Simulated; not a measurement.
Reactions of `BC(=C)SC`.

Gas-phase electronic energies from the program, PBE0-D4/def2-TZVP geometries. CCSD(T)/CBS adds triple-zeta CCSD(T) − MP2 to the extrapolated MP2 energy (def2 sets, frozen cores). This one scheme is used for every species, atoms too. Functionals use def2-TZVPP. Open shells (•) are unrestricted, without spin–orbit coupling. Spin–orbit coupling would lower the free atoms: a little for B, C, S. Bonds to Ge are less sure, by a few kJ/mol each and by 10 to 20 or more in all where they break to atoms, as the def2 sets lack core-valence functions. Scalar relativity is left out up to krypton. Each species was taken in one conformer, which may not be the lowest. Close contacts that the SMILES don't draw, and that count in the energies: O···B 1.66 Å in `BC(=O)N=C`.

```json
{"reaction": "`BC(=C)SC` → `[CH2]` (triplet) + `BC(=C)S`", "CCSD(T)/CBS(def2) (eV)": "4.44"}
{"reaction": "`BC(=C)SC` → `CB(C)C=S`", "CCSD(T)/CBS(def2) (eV)": "?"}
{"reaction": "`BC(=C)SC` + H₂ → `C=CSC` + BH₃", "CCSD(T)/CBS(def2) (eV)": "0.13"}
{"reaction": "`BC(=C)SC` → `B1CCCS1`", "CCSD(T)/CBS(def2) (eV)": "-2.19"}
{"reaction": "`BC(=C)SC` + `[OH][GeH3]` → `BC(=C)[O][GeH3]` + CH₃SH", "CCSD(T)/CBS(def2) (eV)": "?"}
{"reaction": "`BC(=C)SC` + `C=NC=O` → `BC(=O)N=C` + `C=CSC`", "CCSD(T)/CBS(def2) (eV)": "0.30"}
{"reaction": "`BC(=C)SC` → B• + 3 C• + 7 H• + S•", "CCSD(T)/CBS(def2) (eV)": "47.27"}
{"reaction": "`BC(=C)SC` + `N=C(O)O` → `COC(=N)O` + `BC(=C)S`", "CCSD(T)/CBS(def2) (eV)": "0.34"}
{"reaction": "`BC(=C)SC` + `Cl[CH2][GeH3]` → `B[CH](Cl)[GeH3]` + `C=CSC`", "CCSD(T)/CBS(def2) (eV)": "?"}
{"reaction": "`BC(=C)SC` → `SC1CBC1`", "CCSD(T)/CBS(def2) (eV)": "-0.07"}
```

Q: Fill in the missing values. (An estimate is asked.)

A: Computed: `BC(=C)SC` → `CB(C)C=S`: -0.90 eV; `BC(=C)SC` + `[OH][GeH3]` → `BC(=C)[O][GeH3]` + CH₃SH: +0.30 eV; `BC(=C)SC` + `Cl[CH2][GeH3]` → `B[CH](Cl)[GeH3]` + `C=CSC`: +0.03 eV.

Largest T1 diagnostic: 0.018, for `BC(=O)N=C`.

Wall-clock times of runs on species here (2 to 12 atoms): PBE0-D4/def2-TZVPP single point (18 runs), 0.05 to 3.5 s each; PBE0-D4/def2-TZVP relaxation (18 runs), 0.15 s to 3.9 min each; PBE0-D4/def2-TZVP vibrational analysis (12 runs), 0.15 s to 3 min each; CCSD(T)/def2-TZVPP single point (18 runs), 0.1 s to 3.6 min each. They ran on 2 to 4 threads of various AMD EPYC, Arm Neoverse and Intel Xeon processors (where recorded). Some hosts were shared, so the times are rough. The program was a development build.
